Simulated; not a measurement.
The numbers below are computed, except where a source is named.
All-electron atom: the thorium ion Th+ in [Rn] 6d1 7s2.

Level of theory: Dirac Kohn-Sham, exchange-only PBE, spin-unpolarised, spherical densities, finite nucleus; open shells fill j = l - 1/2 first; Fermi nuclear charge, rms radius 5.7848 fm (a radial shooting solver on a logarithmic mesh with Libxc functionals).

Energy parts (eV):
| part | energy |
|---|---|
| total | -721548.31 |
| kinetic | 872710.52 |
| electron-nucleus | -1851350.78 |
| Hartree | 269433.36 |
| exchange | -12341.41 |

Orbitals (lengths in bohr, moments of r in powers of bohr; <r^-3> diverges for s and p1/2; r(max) is where P^2 peaks; r(90%) holds 90 % of the orbital's charge):
\begin{tabular}{lrrrrrr}
orbital & occ. & eigenvalue (eV) & r(90%) & <r> & r(max) & <r^-3> \\ \hline
1s1/2 & 2 & -109671.9 & 0.0261 & 0.01411 & 0.008453 & - \\
2s1/2 & 2 & -20321.77 & 0.0924 & 0.05847 & 0.05021 & - \\
2p1/2 & 2 & -19599.96 & 0.0801 & 0.04746 & 0.03601 & - \\
2p3/2 & 4 & -16167.27 & 0.0933 & 0.05741 & 0.04469 & 32620 \\
3s1/2 & 2 & -5096.621 & 0.225 & 0.1521 & 0.1416 & - \\
3p1/2 & 2 & -4764.635 & 0.216 & 0.1430 & 0.1312 & - \\
3p3/2 & 4 & -3978.482 & 0.241 & 0.1610 & 0.1484 & 8014 \\
3d3/2 & 4 & -3441.671 & 0.216 & 0.1390 & 0.1144 & 1423 \\
3d5/2 & 6 & -3280.296 & 0.223 & 0.1443 & 0.1190 & 1108 \\
4s1/2 & 2 & -1285.267 & 0.475 & 0.3317 & 0.3156 & - \\
4p1/2 & 2 & -1135.982 & 0.479 & 0.3303 & 0.3116 & - \\
4p3/2 & 4 & -933.3659 & 0.530 & 0.3664 & 0.3455 & 2085 \\
4d3/2 & 4 & -692.5196 & 0.540 & 0.3643 & 0.3337 & 345.2 \\
4d5/2 & 6 & -655.0342 & 0.556 & 0.3753 & 0.3436 & 261.9 \\
4f5/2 & 6 & -339.1133 & 0.572 & 0.3677 & 0.2942 & 63.48 \\
4f7/2 & 8 & -329.5575 & 0.580 & 0.3732 & 0.2985 & 59.57 \\
5s1/2 & 2 & -287.5655 & 0.987 & 0.6984 & 0.6611 & - \\
5p1/2 & 2 & -230.6151 & 1.04 & 0.7288 & 0.6820 & - \\
5p3/2 & 4 & -184.1804 & 1.15 & 0.8079 & 0.7538 & 476.2 \\
5d3/2 & 4 & -100.5424 & 1.33 & 0.9140 & 0.8217 & 64.00 \\
5d5/2 & 6 & -93.7111 & 1.37 & 0.9424 & 0.8457 & 47.96 \\
6s1/2 & 2 & -51.7261 & 2.18 & 1.536 & 1.415 & - \\
6p1/2 & 2 & -35.2570 & 2.46 & 1.714 & 1.545 & - \\
6p3/2 & 4 & -27.3435 & 2.78 & 1.934 & 1.730 & 78.84 \\
7s1/2 & 2 & -9.2774 & 5.47 & 3.803 & 3.382 & - \\
6d3/2 & 1 & -8.8890 & 4.29 & 2.842 & 2.322 & 5.825 \\
6d5/2 & 0 & -8.2816 & 4.49 & 2.968 & 2.417 & 4.215 \\
7p1/2 & 0 & -6.0518 & 6.78 & 4.669 & 4.068 & - \\
7p3/2 & 0 & -5.1596 & 7.58 & 5.253 & 4.628 & 8.939 \\
\end{tabular}

The highest occupied level is 6d3/2 at -8.889 eV. The electron density at the nucleus is 5.217e+06 e/bohr^3. Summed over all electrons, <r^2> = 90.88 bohr^2, which gives a Langevin (diamagnetic) susceptibility term of -72 x 10^-6 cm^3/mol. The density falls to 0.001 e/bohr^3 at r = 5.14 bohr.

Time and hardware: the calculation behind this took 0.2 s of wall time on one thread (processor not recorded).
